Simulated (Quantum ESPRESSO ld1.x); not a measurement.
Q: These are the eigenvalues of the occupied orbitals of an atom or ion with whole-number occupations (eV). Method: scalar-relativistic Kohn-Sham, LDA (Slater exchange, Perdew-Wang correlation), spin-polarised, spherical densities, point nucleus; computed with ld1.x of Quantum ESPRESSO 7.5.

| orbital | eigenvalue |
|---|---|
| 1s down | -128891 |
| 1s up | -128891 |
| 2s up | -24502.7 |
| 2s down | -24502.6 |
| 2p up | -20019.4 |
| 2p down | -20019.4 |
| 3s up | -6273.21 |
| 3s down | -6272.40 |
| 3p up | -5042.68 |
| 3p down | -5041.84 |
| 3d up | -4049.65 |
| 3d down | -4048.97 |
| 4s up | -1639.74 |
| 4s down | -1639.14 |
| 4p up | -1238.81 |
| 4p down | -1238.24 |
| 4d up | -861.562 |
| 4d down | -860.942 |
| 4f up | -470.319 |
| 4f down | -469.458 |
| 5s up | -375.029 |
| 5s down | -372.366 |
| 5p up | -248.310 |
| 5p down | -244.986 |
| 5d up | -122.198 |
| 5d down | -118.315 |
| 6s up | -57.5325 |
| 6s down | -53.8011 |
| 6p up | -27.0794 |
| 6p down | -24.1871 |
| 5f up | -8.1933 |
| 7s up | -4.9624 |
| 7s down | -4.2259 |
| 6d up | -2.5954 |

Which element is it, and in what charge state? The configuration may be excited. Open shells, if any, are filled with parallel spins first.

A: Z = 96, curium, charge 0: Cm in [Rn] 5f7 6d1 7s2. The list shows which subshells hold electrons but not how many an open one holds; the 1s level, -4736.6 hartree, gives Z - s = 97.3 by -(Z - s)^2/2, which with screening and relativity narrows Z to a few neighbours, and the depths of the outer levels then fix element, charge and occupations together.

Cost: the run behind this took 1.6 s (wall time) on one thread (processor not recorded).
